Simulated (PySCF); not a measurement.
PySCF input file for Si(OSiH3)(H)2(Me) (CH₈OSi₂), SMILES C[SiH2]O[SiH3], HF/def2-TZVP. Coordinates come from a PBE0-D3(BJ)/def2-SVP optimisation. The values are those of a single conformer.

```python
import numpy as np
from pyscf import gto, scf, dft, lo
from pyscf.data import radii
from pyscf.prop.polarizability import rks as pol

mol = gto.M(
    atom='''
    Si    0.99681230    0.25994078   -0.58989764
    C     2.42795347    0.35958040    0.59916989
    O    -0.38337298   -0.10396013    0.26349531
    Si   -2.01067723   -0.38842409    0.17602324
    H     1.23501397   -0.80245335   -1.61688917
    H     0.80689516    1.56374776   -1.29990865
    H     2.25360009    1.14092979    1.35447381
    H     2.56822085   -0.59903074    1.12143966
    H     3.35953739    0.59985351    0.06288203
    H    -2.51783625   -0.65559024    1.55158847
    H    -2.29055147   -1.57314294   -0.69191471
    H    -2.72150777    0.79865101   -0.39041168
    ''',
    basis='def2-TZVP',
    charge=0,
    spin=0,
    max_memory=1600,
    verbose=4,
)
mf = scf.RHF(mol).density_fit(auxbasis='def2-universal-jkfit')
mf.conv_tol = 1e-10
mf.max_cycle = 100
mf.kernel()
mf.analyze()

dm = mf.make_rdm1()
dma, dmb = (dm[0], dm[1]) if dm.ndim == 3 else (dm / 2, dm / 2)
S, Zs, sl = mol.intor('int1e_ovlp'), mol.atom_charges(), mol.aoslice_by_atom()[:, 2:]
def atom_sum(d, blocks=sl):
    return np.array([d[p0:p1].sum() for p0, p1 in blocks])
pop = {'Mulliken': (atom_sum(np.diag(dma @ S)), atom_sum(np.diag(dmb @ S)))}
for name, c in (('lowdin', lo.orth_ao(mol, 'lowdin', pre_orth_ao=None)), ('meta_lowdin', lo.orth_ao(mol, 'meta_lowdin'))):
    c = S @ c
    pop[name] = (atom_sum(np.diag(c.T @ dma @ c)), atom_sum(np.diag(c.T @ dmb @ c)))
orbo = mf.mo_coeff[:, mf.mo_occ > 0]
c = S @ lo.vec_lowdin(lo.iao.iao(mol, orbo), S)
ref = lo.iao.reference_mol(mol).aoslice_by_atom()[:, 2:]
pop['IAO'] = (atom_sum(np.diag(c.T @ dma @ c), ref), atom_sum(np.diag(c.T @ dmb @ c), ref))
for name, (a, b) in pop.items():
    print(name, 'charges', (Zs - a - b).round(4), 'spin', (a - b).round(4))
PS, RS = (dma + dmb) @ S, (dma - dmb) @ S
mayer = np.array([[(PS[a:b, c:d] * PS[c:d, a:b].T + RS[a:b, c:d] * RS[c:d, a:b].T).sum() for c, d in sl] for a, b in sl])
c = S @ lo.orth_ao(mol, 'lowdin', pre_orth_ao=None)
wa, wb = c.T @ dma @ c, c.T @ dmb @ c
wiberg = np.array([[2 * (wa[a:b, e:f]**2 + wb[a:b, e:f]**2).sum() for e, f in sl] for a, b in sl])
for i in range(mol.natm):
    for j in range(i):
        if max(mayer[i, j], wiberg[i, j]) > 0.1:
            print(f'bond order {mol.atom_symbol(j)}{j + 1}-{mol.atom_symbol(i)}{i + 1}: Mayer {mayer[i, j]:.3f}, Wiberg (Lowdin) {wiberg[i, j]:.3f}')
# multipoles about the centre of nuclear charge
Zn = np.array([gto.charge(mol.atom_pure_symbol(i)) for i in range(mol.natm)])
O = Zn @ mol.atom_coords() / Zn.sum()
R = mol.atom_coords() - O
with mol.with_common_orig(O):
    r, rr = mol.intor('int1e_r'), mol.intor('int1e_rr').reshape(3, 3, mol.nao, mol.nao)
dip = (Zs @ R - np.einsum('xij,ij->x', r, dma + dmb)) * 2.541746473
q2 = np.einsum('a,ax,ay->xy', Zs, R, R) - np.einsum('xyij,ij->xy', rr, dma + dmb)
quad = (1.5 * q2 - 0.5 * np.trace(q2) * np.eye(3)) * 1.3450342
print('dipole / D', dip.round(4), 'traceless quadrupole (Buckingham) / D A', quad.round(4))
# charges fitted to the electrostatic potential on shells of 1.4 to 2.0 van der Waals radii
rv = radii.VDW[Zn]
leb = dft.LebedevGrid.MakeAngularGrid(50)[:, :3]
pts = np.vstack([p for s in (1.4, 1.6, 1.8, 2.0) for i in range(mol.natm) for p in [mol.atom_coord(i) + s * rv[i] * leb]
                 for p in [p[(np.linalg.norm(p[:, None] - mol.atom_coords(), axis=2) >= s * rv - 1e-6).all(1)]]])
A = 1 / np.linalg.norm(pts[:, None] - mol.atom_coords(), axis=2)
V = A @ Zs - np.hstack([np.einsum('gij,ij->g', mol.intor('int1e_grids', grids=p), dma + dmb) for p in np.array_split(pts, 40)])
n = mol.natm
esp = np.linalg.solve(np.block([[A.T @ A, np.ones((n, 1))], [np.ones((1, n)), np.zeros((1, 1))]]), np.r_[A.T @ V, mol.charge])[:n]
print('ESP charges', esp.round(4))
p = pol.Polarizability(mf)
p.max_cycle_cphf = 60
try:
    alpha = p.polarizability()
except RuntimeError as err:
    print('polarisability failed:', err)
```

It prints:

```
PySCF version 2.14.0

[INPUT] verbose = 4
[INPUT] num. atoms = 12
[INPUT] num. electrons = 50
[INPUT] charge = 0
[INPUT] spin (= nelec alpha-beta = 2S) = 0
[INPUT] symmetry False subgroup None
[INPUT] Mole.unit = angstrom
[INPUT] Symbol           X                Y                Z      unit          X                Y                Z       unit  Magmom
[INPUT]  1 Si     0.996812300000   0.259940780000  -0.589897640000 AA    1.883702244598   0.491216882806  -1.114744981127 Bohr   0.0
[INPUT]  2 C      2.427953470000   0.359580400000   0.599169890000 AA    4.588167101487   0.679508475762   1.132266994186 Bohr   0.0
[INPUT]  3 O     -0.383372980000  -0.103960130000   0.263495310000 AA   -0.724469935758  -0.196456173574   0.497933971007 Bohr   0.0
[INPUT]  4 Si    -2.010677230000  -0.388424090000   0.176023240000 AA   -3.799629289599  -0.734015150283   0.332635715159 Bohr   0.0
[INPUT]  5 H      1.235013970000  -0.802453350000  -1.616889170000 AA    2.333838163312  -1.516417059240  -3.055477705075 Bohr   0.0
[INPUT]  6 H      0.806895160000   1.563747760000  -1.299908650000 AA    1.524810863637   2.955054994302  -2.456471335453 Bohr   0.0
[INPUT]  7 H      2.253600090000   1.140929790000   1.354473810000 AA    4.258686964395   2.156044830458   2.559584543796 Bohr   0.0
[INPUT]  8 H      2.568220850000  -0.599030740000   1.121439660000 AA    4.853234033898  -1.132004038796   2.119213822625 Bohr   0.0
[INPUT]  9 H      3.359537390000   0.599853510000   0.062882030000 AA    6.348605572336   1.133558848759   0.118829814857 Bohr   0.0
[INPUT] 10 H     -2.517836250000  -0.655590240000   1.551588470000 AA   -4.758020939002  -1.238886003538   2.932077266333 Bohr   0.0
[INPUT] 11 H     -2.290551470000  -1.573142940000  -0.691914710000 AA   -4.328514952520  -2.972809311393  -1.307529303458 Bohr   0.0
[INPUT] 12 H     -2.721507770000   0.798651010000  -0.390411680000 AA   -5.142904331176   1.509231678007  -0.737771151031 Bohr   0.0

nuclear repulsion = 223.805101665658
number of shells = 80
number of NR pGTOs = 282
number of NR cGTOs = 184
basis = def2-TZVP
ecp = {}


[settings echo left out]
init E= -695.29907708681
  HOMO = -0.341640536006273  LUMO = 0.0322328334179076  gap/eV = 10.17361
cycle= 1 E= -695.339830840475  delta_E= -0.0408  |g|= 0.592  |ddm|= 2.31
  HOMO = -0.396069548756762  LUMO = 0.10960791900296  gap/eV = 13.76018
cycle= 2 E= -695.402118162101  delta_E= -0.0623  |g|= 0.376  |ddm|= 0.481
  HOMO = -0.444420567334068  LUMO = 0.109060672216016  gap/eV = 15.06099
cycle= 3 E= -695.427047403014  delta_E= -0.0249  |g|= 0.0634  |ddm|= 0.195
  HOMO = -0.439737386546888  LUMO = 0.115666180654694  gap/eV = 15.11330
cycle= 4 E= -695.428447746287  delta_E= -0.0014  |g|= 0.00908  |ddm|= 0.0725
  HOMO = -0.441227726032846  LUMO = 0.114796597124612  gap/eV = 15.13019
cycle= 5 E= -695.428477800649  delta_E= -3.01e-05  |g|= 0.00202  |ddm|= 0.00975
  HOMO = -0.441345810428285  LUMO = 0.114741836345685  gap/eV = 15.13192
cycle= 6 E= -695.428480245312  delta_E= -2.44e-06  |g|= 0.000482  |ddm|= 0.00325
  HOMO = -0.441381000824178  LUMO = 0.114753817116137  gap/eV = 15.13320
cycle= 7 E= -695.428480400283  delta_E= -1.55e-07  |g|= 9.27e-05  |ddm|= 0.00102
  HOMO = -0.441376560685076  LUMO = 0.114747882289677  gap/eV = 15.13292
cycle= 8 E= -695.428480405779  delta_E= -5.5e-09  |g|= 2.39e-05  |ddm|= 0.000204
  HOMO = -0.441380311448238  LUMO = 0.114747382125944  gap/eV = 15.13301
cycle= 9 E= -695.428480406019  delta_E= -2.41e-10  |g|= 7.04e-06  |ddm|= 3.12e-05
  HOMO = -0.441379008171785  LUMO = 0.114747586447813  gap/eV = 15.13298
cycle= 10 E= -695.428480406045  delta_E= -2.55e-11  |g|= 1.56e-06  |ddm|= 1.06e-05
  HOMO = -0.441379231120548  LUMO = 0.11474750443433  gap/eV = 15.13298
Extra cycle  E= -695.428480406048  delta_E= -3.41e-12  |g|= 6.44e-07  |ddm|= 2.41e-06
converged SCF energy = -695.428480406048
**** SCF Summaries ****
Total Energy =                        -695.428480406048266
Nuclear Repulsion Energy =             223.805101665657673
One-electron Energy =                -1407.523551700943017
Two-electron Energy =                  488.289969629237135
Two-electron Coulomb Energy =          545.465880074644588
DFT Exchange-Correlation Energy =      -57.175910445407453
HOMO-LUMO gap [eV] =                    15.132979277226237
**** MO energy ****
MO #1   energy= -68.796613204034   occ= 2
MO #2   energy= -68.7907075807833  occ= 2
MO #3   energy= -20.5506615852108  occ= 2
MO #4   energy= -11.2106020382571  occ= 2
MO #5   energy= -6.14112904307118  occ= 2
MO #6   energy= -6.13549032382169  occ= 2
MO #7   energy= -4.24822332588973  occ= 2
MO #8   energy= -4.24782338098372  occ= 2
MO #9   energy= -4.24780554381407  occ= 2
MO #10  energy= -4.24271249997172  occ= 2
MO #11  energy= -4.24220160028234  occ= 2
MO #12  energy= -4.24198142452816  occ= 2
MO #13  energy= -1.32352860290348  occ= 2
MO #14  energy= -0.947946492246004 occ= 2
MO #15  energy= -0.769442272356933 occ= 2
MO #16  energy= -0.667511954722336 occ= 2
[...]
pop of  0 Si 4py          0.00938
pop of  0 Si 4pz          0.00983
pop of  0 Si 5px          0.00186
pop of  0 Si 5py          0.00044
pop of  0 Si 5pz          0.00102
pop of  0 Si 6px          0.00004
pop of  0 Si 6py          0.00001
pop of  0 Si 6pz          0.00002
pop of  0 Si 3dxy         0.00669
pop of  0 Si 3dyz         0.01567
pop of  0 Si 3dz^2        0.00455
pop of  0 Si 3dxz         0.01220
pop of  0 Si 3dx2-y2      0.01324
pop of  0 Si 4dxy         0.00090
pop of  0 Si 4dyz         0.00310
pop of  0 Si 4dz^2        0.00086
pop of  0 Si 4dxz         0.00258
pop of  0 Si 4dx2-y2      0.00279
pop of  0 Si 4f-3         0.00046
pop of  0 Si 4f-2         0.00040
pop of  0 Si 4f-1         0.00019
pop of  0 Si 4f+0         0.00020
pop of  0 Si 4f+1         0.00057
pop of  0 Si 4f+2         0.00164
pop of  0 Si 4f+3         0.00051
pop of  1 C 1s            1.99999
pop of  1 C 2s            1.07963
pop of  1 C 3s            0.00150
pop of  1 C 4s            0.00415
pop of  1 C 5s            0.00024
pop of  1 C 2px           1.18835
pop of  1 C 2py           1.11698
pop of  1 C 2pz           1.16718
pop of  1 C 3px           0.00125
pop of  1 C 3py           0.00151
pop of  1 C 3pz           0.00179
pop of  1 C 4px           0.00138
pop of  1 C 4py           0.00053
pop of  1 C 4pz           0.00101
pop of  1 C 3dxy          0.00062
pop of  1 C 3dyz          0.00164
pop of  1 C 3dz^2         0.00051
pop of  1 C 3dxz          0.00355
pop of  1 C 3dx2-y2       0.00211
pop of  1 C 4dxy          0.00029
pop of  1 C 4dyz          0.00048
pop of  1 C 4dz^2         0.00034
pop of  1 C 4dxz          0.00016
pop of  1 C 4dx2-y2       0.00030
pop of  1 C 4f-3          0.00013
pop of  1 C 4f-2          0.00028
pop of  1 C 4f-1          0.00010
pop of  1 C 4f+0          0.00003
pop of  1 C 4f+1          0.00012
pop of  1 C 4f+2          0.00200
pop of  1 C 4f+3          0.00003
pop of  2 O 1s            1.99999
pop of  2 O 2s            1.61953
pop of  2 O 3s            0.00119
pop of  2 O 4s            0.00139
pop of  2 O 5s            0.00009
pop of  2 O 2px           1.59768
pop of  2 O 2py           1.85504
pop of  2 O 2pz           1.82321
pop of  2 O 3px           0.00130
pop of  2 O 3py           0.00811
pop of  2 O 3pz           0.00633
pop of  2 O 4px           0.00550
pop of  2 O 4py           0.00223
pop of  2 O 4pz           0.00271
pop of  2 O 3dxy          0.00044
pop of  2 O 3dyz          0.00086
pop of  2 O 3dz^2         0.00156
pop of  2 O 3dxz          0.00209
pop of  2 O 3dx2-y2       0.00196
pop of  2 O 4dxy          0.00015
pop of  2 O 4dyz          0.00010
pop of  2 O 4dz^2         0.00021
pop of  2 O 4dxz          0.00029
pop of  2 O 4dx2-y2       0.00029
pop of  2 O 4f-3          0.00039
pop of  2 O 4f-2          0.00010
pop of  2 O 4f-1          0.00002
pop of  2 O 4f+0          0.00013
pop of  2 O 4f+1          0.00026
pop of  2 O 4f+2          0.00031
pop of  2 O 4f+3          0.00044
pop of  3 Si 1s           2.00000
pop of  3 Si 2s           1.99989
pop of  3 Si 3s           0.96100
pop of  3 Si 4s           0.00373
pop of  3 Si 5s           0.00009
pop of  3 Si 2px          1.99999
pop of  3 Si 2py          2.00000
pop of  3 Si 2pz          2.00000
pop of  3 Si 3px          0.44610
pop of  3 Si 3py          0.77064
pop of  3 Si 3pz          0.78530
pop of  3 Si 4px          0.00921
pop of  3 Si 4py          0.01105
pop of  3 Si 4pz          0.01102
pop of  3 Si 5px          0.00174
pop of  3 Si 5py          0.00039
pop of  3 Si 5pz          0.00040
pop of  3 Si 6px          0.00005
pop of  3 Si 6py          0.00000
pop of  3 Si 6pz          0.00000
pop of  3 Si 3dxy         0.01394
pop of  3 Si 3dyz         0.01105
pop of  3 Si 3dz^2        0.00907
pop of  3 Si 3dxz         0.01271
pop of  3 Si 3dx2-y2      0.00969
pop of  3 Si 4dxy         0.00175
pop of  3 Si 4dyz         0.00178
pop of  3 Si 4dz^2        0.00166
pop of  3 Si 4dxz         0.00169
pop of  3 Si 4dx2-y2      0.00201
pop of  3 Si 4f-3         0.00059
pop of  3 Si 4f-2         0.00026
pop of  3 Si 4f-1         0.00022
pop of  3 Si 4f+0         0.00066
pop of  3 Si 4f+1         0.00051
pop of  3 Si 4f+2         0.00054
pop of  3 Si 4f+3         0.00087
pop of  4 H 1s            1.16131
pop of  4 H 2s            0.00277
pop of  4 H 3s            0.00140
pop of  4 H 2px           0.00025
pop of  4 H 2py           0.00307
pop of  4 H 2pz           0.00259
pop of  5 H 1s            1.16129
pop of  5 H 2s            0.00277
pop of  5 H 3s            0.00140
pop of  5 H 2px           0.00028
pop of  5 H 2py           0.00439
pop of  5 H 2pz           0.00124
pop of  6 H 1s            0.88124
pop of  6 H 2s            0.00412
pop of  6 H 3s            0.00170
pop of  6 H 2px           0.00004
pop of  6 H 2py           0.00053
pop of  6 H 2pz           0.00062
pop of  7 H 1s            0.88125
pop of  7 H 2s            0.00412
pop of  7 H 3s            0.00170
pop of  7 H 2px           0.00006
pop of  7 H 2py           0.00079
pop of  7 H 2pz           0.00033
pop of  8 H 1s            0.88293
pop of  8 H 2s            0.00373
pop of  8 H 3s            0.00162
pop of  8 H 2px           0.00096
pop of  8 H 2py           0.00006
pop of  8 H 2pz           0.00023
pop of  9 H 1s            1.13954
pop of  9 H 2s            0.00322
pop of  9 H 3s            0.00117
pop of  9 H 2px           0.00067
pop of  9 H 2py           0.00026
pop of  9 H 2pz           0.00522
pop of  10 H 1s           1.14938
pop of  10 H 2s           0.00298
pop of  10 H 3s           0.00143
pop of  10 H 2px          0.00027
pop of  10 H 2py          0.00384
pop of  10 H 2pz          0.00208
pop of  11 H 1s           1.14941
pop of  11 H 2s           0.00298
pop of  11 H 3s           0.00143
pop of  11 H 2px          0.00129
pop of  11 H 2py          0.00398
pop of  11 H 2pz          0.00092
 [note: PySCF takes these on meta-Lowdin orbitals]
 ** Mulliken atomic charges  **
charge of    0Si =      1.06055
charge of    1C =     -0.57820
charge of    2O =     -0.93392
charge of    3Si =      0.93040
charge of    4H =     -0.17139
charge of    5H =     -0.17136
charge of    6H =      0.11175
charge of    7H =      0.11174
charge of    8H =      0.11048
charge of    9H =     -0.15007
charge of   10H =     -0.15998
charge of   11H =     -0.16001
Dipole moment(X, Y, Z, Debye):  0.55457,  0.09240,  0.05484
Mulliken charges [ 0.6076 -0.4987 -0.6148  0.4841 -0.0751 -0.0751  0.1236  0.1236  0.1176
 -0.0627 -0.0651 -0.0651] spin [0. 0. 0. 0. 0. 0. 0. 0. 0. 0. 0. 0.]
lowdin charges [ 0.2392 -0.4454 -0.0811  0.2314 -0.0585 -0.0585  0.122   0.122   0.1213
 -0.063  -0.0648 -0.0648] spin [0. 0. 0. 0. 0. 0. 0. 0. 0. 0. 0. 0.]
meta_lowdin charges [ 1.0606 -0.5782 -0.9339  0.9304 -0.1714 -0.1714  0.1117  0.1117  0.1105
 -0.1501 -0.16   -0.16  ] spin [0. 0. 0. 0. 0. 0. 0. 0. 0. 0. 0. 0.]
IAO charges [ 1.217  -0.7165 -0.9826  1.0784 -0.2104 -0.2104  0.1396  0.1396  0.1376
 -0.1899 -0.2012 -0.2013] spin [0. 0. 0. 0. 0. 0. 0. 0. 0. 0. 0. 0.]
bond order Si1-C2: Mayer 0.999, Wiberg (Lowdin) 1.222
bond order Si1-O3: Mayer 1.002, Wiberg (Lowdin) 1.500
bond order Si1-Si4: Mayer 0.036, Wiberg (Lowdin) 0.178
bond order O3-Si4: Mayer 1.049, Wiberg (Lowdin) 1.559
bond order Si1-H5: Mayer 0.973, Wiberg (Lowdin) 0.935
bond order Si1-H6: Mayer 0.973, Wiberg (Lowdin) 0.935
bond order C2-H7: Mayer 0.959, Wiberg (Lowdin) 0.908
bond order C2-H8: Mayer 0.959, Wiberg (Lowdin) 0.908
bond order C2-H9: Mayer 0.958, Wiberg (Lowdin) 0.907
bond order Si4-H10: Mayer 0.972, Wiberg (Lowdin) 0.972
bond order Si4-H11: Mayer 0.968, Wiberg (Lowdin) 0.970
bond order Si4-H12: Mayer 0.968, Wiberg (Lowdin) 0.970
dipole / D [0.5546 0.0924 0.0548] traceless quadrupole (Buckingham) / D A [[ 2.8763  0.6847  0.3317]
 [ 0.6847 -1.047   0.1508]
 [ 0.3317  0.1508 -1.8293]]
ESP charges [ 0.833  -0.7489 -0.4044  0.4098 -0.1834 -0.1831  0.1836  0.184   0.1786
 -0.0817 -0.0938 -0.0936]
Isotropic polarizability 61.1278038962
Polarizability anisotropy 7.44857184073
 [note: in bohr^3; PySCF takes this from the diagonal elements only. The off-diagonal ones (xy 1.39, xz 0.84, yz -0.05) are left out, so the full anisotropy is larger]
```

The calculation finished and met its thresholds.
